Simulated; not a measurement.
## One elementary step

Start structure (CH6O2SSi, singlet), relaxed at PBE0-D4/def2-TZVP:

```xyz
11
angstrom
Si -0.2767 0.0094 0.3481
C 1.2395 -0.3495 -0.6463
S -1.8831 0.7456 -0.8731
H -1.1081 1.6042 -1.5561
O 0.1816 1.0743 1.4984
O -0.9087 -1.3018 1.1077
H 1.6159 0.5568 -1.1258
H 1.0338 -1.0883 -1.4232
H 2.0243 -0.7386 0.0072
H -0.5025 1.4098 2.0805
H -1.4160 -1.9220 0.5826
```

The step: CH₆O₂SSi ([CH3][Si]([OH])([OH])[SH]) → SiH₂SO₂ ([OH][Si]([OH])[S]) + CH₄; bonds formed: C2–H4; bonds broken: Si1–C2, S3–H4. Program: an electronic-structure code. Basis: def2-TZVPP and def2-QZVPP. Cores are frozen in the correlated methods. Extrapolation: Hartree–Fock as exp(−7.88 √X), correlation as X^−2.97. Energies below are by CCSD(T) at an estimated basis limit (MP2 extrapolated from triple and quadruple zeta, plus CCSD(T) − MP2 in triple zeta).

Problem. What are the electronic barrier and the energy of the step, from the start structure to the end structure? (Judge from chemistry; the value comes from the calculation.)

Solution. Computed: Barrier 52.76 kcal/mol; step energy 20.50 kcal/mol (uphill); reverse barrier, their difference, 32.27 kcal/mol. Barrier and step energy count from the start structure, the reverse barrier from the end structure.

The saddle point: One imaginary mode of 1220i cm⁻¹.
```csv
pair,start (Å),saddle (Å),end (Å)
C2–H4,3.19,1.38,1.09
Si1–C2,1.85,2.08,3.40
S3–H4,1.34,1.79,3.38
```

Zero-point energy (harmonic, PBE0-D4): ZPE is 47.49 kcal/mol at the start and 45.99 kcal/mol at the saddle, so the barrier goes from 52.76 to 51.26 kcal/mol.

First-order rate constant out of the start structure at 498 K by transition-state theory, with harmonic vibrational free energies alone and no tunnelling: ΔA‡ = 52.28 kcal/mol, so k = (kB T/h) exp(−ΔA‡/kB T) ≈ 10^-10 s⁻¹ (an order of magnitude at best: rotation, the number of equivalent paths and anharmonicity are left out).

T1 diagnostic: at most 0.013.

Labels in which every atom is bracketed show which atoms are joined, not bond orders.

For scale, one of the runs: CCSD(T)/def2-TZVPP, 261 basis functions, launched by `dft run in.yaml --threads 8 --pin off --events-out ev --progress --plain --max-ram 19148MiB`. Time: 78 s of wall clock on 8 CPU threads of an Intel Xeon Platinum 8488C; the host was shared. Peak host memory: 6.2 GiB.
